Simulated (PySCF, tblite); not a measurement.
Isomers of C5H9OPSi, one GFN2-xTB conformer each. Single-point energies are computed at PBE0/pcSseg-1 (PySCF, gas phase, no added dispersion term), electronic only.

```json
{"SMILES": "C[P@]1(=O)C=CC=C1[SiH3]", "GFN2-xTB relative energy (kcal/mol)": "3.3"}
{"SMILES": "CC1=C[P@@H](=O)C([SiH3])=C1", "GFN2-xTB relative energy (kcal/mol)": "0.0"}
{"SMILES": "CP([SiH3])c1ccco1", "GFN2-xTB relative energy (kcal/mol)": "12.4"}
```

Conformers: `[CH3:1][P:2]([SiH3:3])[c:4]1[cH:5][cH:6][cH:7][o:8]1` with C1–P2–C4–C5 24°.

Problem. What does PBE0/pcSseg-1 give for the same structures?

Solution. 
```json
{"SMILES": "C[P@]1(=O)C=CC=C1[SiH3]", "PBE0/pcSseg-1 E (Eh)": "-901.37231", "PBE0/pcSseg-1 (kcal/mol)": "0.0", "GFN2-xTB (kcal/mol)": "3.3", "point group": "C1"}
{"SMILES": "CP([SiH3])c1ccco1", "PBE0/pcSseg-1 E (Eh)": "-901.36569", "PBE0/pcSseg-1 (kcal/mol)": "4.2", "GFN2-xTB (kcal/mol)": "12.4", "point group": "C1"}
{"SMILES": "CC1=C[P@@H](=O)C([SiH3])=C1", "PBE0/pcSseg-1 E (Eh)": "-901.36385", "PBE0/pcSseg-1 (kcal/mol)": "5.3", "GFN2-xTB (kcal/mol)": "0.0", "point group": "C1"}
```

GFN2-xTB puts CC1=C[P@@H](=O)C([SiH3])=C1 lowest instead; measured from each level's own lowest isomer, the values differ by up to 8.2 kcal/mol (CP([SiH3])c1ccco1: 12.4 against 4.2). Neighbours under 2.5 kcal/mol apart (CP([SiH3])c1ccco1 and CC1=C[P@@H](=O)C([SiH3])=C1) can change places with a better method, another conformer or zero-point energy.

Problem. Which frontier levels, dipoles and rotational constants go with these structures?

Solution. 
```csv
SMILES,"HOMO (eV, PBE0/pcSseg-1)",LUMO (eV),dipole (D),"A, B, C (MHz)"
C[P@]1(=O)C=CC=C1[SiH3],-7.23,-2.26,4.21,"1933, 1329, 992.5"
CP([SiH3])c1ccco1,-6.01,-0.09,1.63,"2493, 1045, 832.6"
CC1=C[P@@H](=O)C([SiH3])=C1,-7.24,-2.24,4.79,"2032, 1142, 766.1"
```

Problem. What happens when harmonic zero-point energies from GFN2-xTB frequencies are added?

Solution. 
| SMILES | ZPE (kcal/mol) | electronic (kcal/mol) | with ZPE (kcal/mol) |
| --- | --- | --- | --- |
| C[P@]1(=O)C=CC=C1[SiH3] | 74.7 | 0.0 | 0.0 |
| CP([SiH3])c1ccco1 | 75.5 | 4.2 | 5.0 |
| CC1=C[P@@H](=O)C([SiH3])=C1 | 74.5 | 5.3 | 5.1 |

The zero-point energies span 1.0 kcal/mol. The order is unchanged.

Wall time of the runs with 17 atoms in the input, where recorded: PBE0/pcSseg-1 NMR shielding in PySCF (3 runs), 26 to 93 s each. They ran on one thread of Arm Neoverse N1 or Arm Neoverse V2 (where recorded). Each time covers all that its run computed. Some hosts were shared with other jobs.
